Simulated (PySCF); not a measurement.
Isomers of C7H15PSi, mass 158.068 u with the commonest isotopes. Level of theory: PBE0/pcSseg-1 in PySCF (dipole) on a GFN2-xTB geometry, gas phase. One conformer each, none proved a minimum here; rigid rotors.

Question: Order these by dipole moment, largest first.
A. `[CH3:1][CH2:2][C:3]1=[CH:4][P:5]([CH2:6][SiH3:7])[CH2:8][CH2:9]1` with C1–C2–C3–C4 -108°, C4–P5–C6–Si7 -72°, C3–C4–P5–C6 -89°, C4–P5–C8–C9 -18°, P5–C8–C9–C3 21°, C2–C3–C9–C8 167°
B. `[CH2:1]1[CH2:2][P:3]([CH:4]2[CH2:5][CH2:6]2)[CH2:7][CH2:8][SiH2:9]1` with C2–P3–C4–C5 -164°, Si9–C1–C2–P3 64°, C1–C2–P3–C4 -170°, P3–C4–C5–C6 108°, C2–P3–C7–C8 71°
C. `[CH3:1][CH2:2][CH2:3][P:4]1[CH:5]=[C:6]([SiH3:7])[CH2:8][CH2:9]1` with C1–C2–C3–P4 178°, C2–C3–P4–C5 77°, C3–P4–C5–C6 90°, C5–C6–C8–C9 13°, C6–C8–C9–P4 -19°, C3–P4–C9–C8 -82°

Answer: A (2.23 D), C (1.28 D), B (1.05 D).

Question: Order these by rotational constant A, smallest first.
A. `[CH2:1]1[CH2:2][P:3]([CH:4]2[CH2:5][CH2:6]2)[CH2:7][CH2:8][SiH2:9]1` with C2–P3–C4–C5 -164°, Si9–C1–C2–P3 64°, C1–C2–P3–C4 -170°, P3–C4–C5–C6 108°, C2–P3–C7–C8 71°
B. `[CH3:1][Si@@H:2]([PH2:3])[C:4]#[C:5][C:6]([CH3:7])([CH3:8])[CH3:9]` with C1–Si2–P3–H 76° and 168°
C. `[CH3:1][CH2:2][C:3]1=[CH:4][P:5]([CH2:6][SiH3:7])[CH2:8][CH2:9]1` with C1–C2–C3–C4 -108°, C4–P5–C6–Si7 -72°, C3–C4–P5–C6 -89°, C4–P5–C8–C9 -18°, P5–C8–C9–C3 21°, C2–C3–C9–C8 167°
D. `[CH3:1][CH2:2][CH2:3][P:4]1[CH:5]=[C:6]([SiH3:7])[CH2:8][CH2:9]1` with C1–C2–C3–P4 178°, C2–C3–P4–C5 77°, C3–P4–C5–C6 90°, C5–C6–C8–C9 13°, C6–C8–C9–P4 -19°, C3–P4–C9–C8 -82°

Answer: C (1596 MHz), D (1697 MHz), B (1886 MHz), A (2685 MHz).

Question: Order these by out-of-plane moment Σ m c² = (Ia + Ib − Ic)/2, smallest first.
A. `[CH3:1][CH2:2][C:3]1=[CH:4][P:5]([CH2:6][SiH3:7])[CH2:8][CH2:9]1` with C1–C2–C3–C4 -108°, C4–P5–C6–Si7 -72°, C3–C4–P5–C6 -89°, C4–P5–C8–C9 -18°, P5–C8–C9–C3 21°, C2–C3–C9–C8 167°
B. `[CH3:1][CH2:2][CH2:3][P:4]1[CH:5]=[C:6]([SiH3:7])[CH2:8][CH2:9]1` with C1–C2–C3–P4 178°, C2–C3–P4–C5 77°, C3–P4–C5–C6 90°, C5–C6–C8–C9 13°, C6–C8–C9–P4 -19°, C3–P4–C9–C8 -82°
C. `[CH3:1][Si@@H:2]([PH2:3])[C:4]#[C:5][C:6]([CH3:7])([CH3:8])[CH3:9]` with C1–Si2–P3–H 76° and 168°
D. `[CH2:1]1[CH2:2][P:3]([CH:4]2[CH2:5][CH2:6]2)[CH2:7][CH2:8][SiH2:9]1` with C2–P3–C4–C5 -164°, Si9–C1–C2–P3 64°, C1–C2–P3–C4 -170°, P3–C4–C5–C6 108°, C2–P3–C7–C8 71°

Answer: D (32.84 u·Å²), A (69.43 u·Å²), B (70.52 u·Å²), C (76.52 u·Å²).

```tsv
SMILES	point group	Ia (u·Å²)	Ib (u·Å²)	Ic (u·Å²)	κ	μa (D)	μb (D)	μc (D)
C1CP(C2CC2)CC[SiH2]1	Cs	188.24	742.35	864.91	-0.91	0.42	0.00	0.96
CCC1=CP(C[SiH3])CC1	C1	316.70	675.43	853.27	-0.69	1.76	0.36	1.32
C[Si@@H](P)C#CC(C)(C)C	C1	268.02	1083.44	1198.42	-0.94	2.16	0.38	0.47
CCCP1C=C([SiH3])CC1	C1	297.73	790.84	947.53	-0.82	0.04	0.33	1.24
```

Timing: 4 timed runs behind this (PBE0/pcSseg-1 NMR shielding; inputs of 24 atoms) took 58 s to 4.4 min of wall time each, on one thread of various Arm Neoverse and Intel Xeon processors (where recorded). Some hosts were shared, so the times are rough.
